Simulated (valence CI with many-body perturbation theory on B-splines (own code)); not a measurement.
Ra47+: one-electron terms

Method: valence CI with perturbative core correlation (CI+MBPT): five valence electrons over a frozen Dirac-Fock core [Kr], radial functions for each j: 7 s, 7 p, 8 d, 6 f, 4 g, 1 h, with the one-electron correlation potential Σ1 (screened to all orders), the two-electron term Σ2, the three-electron term Σ3, Breit, model QED; selected single and double excitations, second order for the rest, scaled by the run's own slope (own B-spline code, finite nucleus).

No measured spectrum was set against this ion. As an estimate, large intervals hold to a few tenths of a per cent, small ones and those within an open d or f shell to about a per cent. Excitations out of the core, of the other parity, are not computed and may begin above about 170 eV (a cautious bound); beyond it only levels of the ground parity were kept, without lifetimes.

These are the spectroscopic orbitals of the CI (the correlating ones are not listed), shaped by the core and the other valence electrons. h is the expectation value of the core's Dirac-Fock operator, without the valence repulsion; Σ1 is computed up to l = 3 at one energy for each symmetry, that of its lowest orbital but kept below the first core excitation, so for empty shells it is not the orbital's own correlation shift; Breit and QED include the response of the core.

| Orbital | h (hartree) | Σ1 (cm⁻¹) | Breit (cm⁻¹) | QED (cm⁻¹) | ⟨r⟩ (bohr) |
| --- | --- | --- | --- | --- | --- |
| 5s1/2 | -73.603 | -12208 | 10674 | 8099 | 0.5546 |
| 6s1/2 | -48.199 | -4920 | 5681 | 4384 | 0.8460 |
| 7s1/2 | -34.042 | -2579 | 3307 | 2606 | 1.202 |
| 5p1/2 | -71.065 | -12540 | 16343 | 689 | 0.5574 |
| 6p1/2 | -46.816 | -5195 | 8901 | 386 | 0.8540 |
| 7p1/2 | -33.207 | -2763 | 5225 | 234 | 1.215 |
| 5p3/2 | -67.239 | -10445 | 8750 | 1217 | 0.5918 |
| 6p3/2 | -44.766 | -4536 | 4878 | 686 | 0.8948 |
| 7p3/2 | -31.978 | -2461 | 3286 | 417 | 1.263 |
| 4d3/2 | -105.67 | -24586 | 17530 | -1411 | 0.3278 |
| 5d3/2 | -63.372 | -11923 | 7754 | -508 | 0.5857 |
| 6d3/2 | -42.648 | -5481 | 4199 | -264 | 0.9030 |
| 4d5/2 | -103.86 | -23328 | 10870 | -497 | 0.3349 |
| 5d5/2 | -62.56 | -11639 | 4907 | -119 | 0.5942 |
| 6d5/2 | -42.204 | -5324 | 2681 | -55.4 | 0.9133 |
| 4f5/2 | -94.481 | -49028 | 5814 | -1332 | 0.3047 |
| 5f5/2 | -58.501 | -11607 | 2664 | -494 | 0.5782 |
| 4f7/2 | -93.956 | -41766 | 1681 | -957 | 0.3077 |
| 5f7/2 | -58.254 | -11092 | 910 | -330 | 0.5813 |
| 5g7/2 | -55.226 |  | -71.7 | -235 | 0.5384 |
| 5g9/2 | -55.136 |  | -525 | -166 | 0.5399 |

Among the shells of the start configuration 4d5, Σ1 is largest in size for 4d3/2, where it is 0.11 % of h.

Lowest root of each symmetry, sizes in configuration state functions:

```tsv
J	Parity	Roots	Reference	Variational	Second order	Change by selected CI (cm⁻¹)	Change by second order (cm⁻¹)
1/2	even	4	77	21710	180959	-10958	-23
3/2	even	7	141	26655	418372	-9807	-58
5/2	even	10	183	27587	546952	-9634	-106
7/2	even	7	192	25129	626406	-9606	-186
9/2	even	5	181	25831	550204	-10166	-176
11/2	even	3	150	25699	400723	-9782	-66
13/2	even	1	112	20030	402833	-9876	-30
1/2	odd	8	27	31983	449577	-17213	-91
3/2	odd	14	48	31997	914326	-15607	-274
5/2	odd	17	61	31680	1202757	-18359	-334
7/2	odd	19	63	31934	1358425	-18640	-504
9/2	odd	17	54	29886	1332528	-17725	-715
11/2	odd	14	42	30605	1173424	-17129	-602
13/2	odd	9	28	30669	868822	-17047	-459
15/2	odd	6	15	30314	559100	-17627	-252
17/2	odd	3	6	30181	421210	-15939	-116
19/2	odd	1	2	20674	299321	-16319	-24
```

The calculation behind this needed 7.8 min of wall time on one thread of Intel Xeon at 2.3 GHz. The host was shared with other jobs.
